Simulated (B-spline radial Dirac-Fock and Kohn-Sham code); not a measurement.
**Magnetic form factor of the 5d shell of Rn¹⁷⁺**

System: Rn¹⁷⁺, configuration [Xe] 4f14 5d1.

Input file task.json (cfg lists n, l and occupation; rrms is the nuclear radius in fm):

```json
{"items": [{
  "Z": 86,
  "q": 17,
  "cfg": [[1, 0, 2], [2, 0, 2], [2, 1, 6], [3, 0, 2], [3, 1, 6], [3, 2, 10], [4, 0, 2], [4, 1, 6], [4, 2, 10], [4, 3, 14], [5, 0, 2], [5, 1, 6], [5, 2, 1]],
  "A": 222,
  "rrms": 5.6915,
  "do": ["scatter"],
  "s": [0.0, 0.05, 0.1, 0.15, 0.2, 0.25, 0.3, 0.35, 0.4, 0.45, 0.5, 0.6, 0.7, 0.8, 0.9, 1.0, 1.1, 1.2, 1.4, 1.6, 1.8, 2.0, 2.5, 3.0, 3.5, 4.0, 5.0, 6.0],
  "pz": [0, 0.1, 0.2, 0.3, 0.4, 0.5, 0.6, 0.8, 1.0, 1.2, 1.4, 1.6, 1.8, 2.0, 2.5, 3.0, 4.0, 5.0, 7.0, 10.0, 15.0, 20.0, 30.0, 40.0, 60.0, 100.0],
  "hv_scatter": [5000, 10000, 17479.3, 20000, 30000, 100000, 200000, 1000000]
}]}
```

Command: `python xray_run.py task.json out`

These are calculated numbers from a B-spline atomic structure program; the model is Dirac-Fock densities. ⟨j_K⟩ is the integral of the 5d radial density with the spherical Bessel function j_K(4πsr), s = sin θ/λ.

```tsv
s (Å⁻¹)	⟨j0⟩	⟨j2⟩	⟨j4⟩
0	1.0000	0.0000	0.0000
0.05	0.9831	0.0068	0.0000
0.1	0.9337	0.0262	0.0002
0.15	0.8560	0.0560	0.0012
0.2	0.7563	0.0927	0.0035
0.25	0.6423	0.1320	0.0079
0.3	0.5221	0.1698	0.0149
0.35	0.4034	0.2023	0.0248
0.4	0.2931	0.2266	0.0374
0.45	0.1961	0.2408	0.0522
0.5	0.1156	0.2443	0.0683
0.6	0.0082	0.2223	0.1000
0.7	-0.0352	0.1732	0.1239
0.8	-0.0345	0.1146	0.1343
0.9	-0.0120	0.0612	0.1298
1	0.0147	0.0216	0.1133
1.1	0.0356	-0.0018	0.0898
1.2	0.0469	-0.0111	0.0642
1.4	0.0443	-0.0041	0.0218
1.6	0.0262	0.0124	0.0001
```

Radial moments of the shell: ⟨r²⟩ = 0.9260, ⟨r⁴⟩ = 1.205, ⟨r⁶⟩ = 2.041 in powers of bohr.
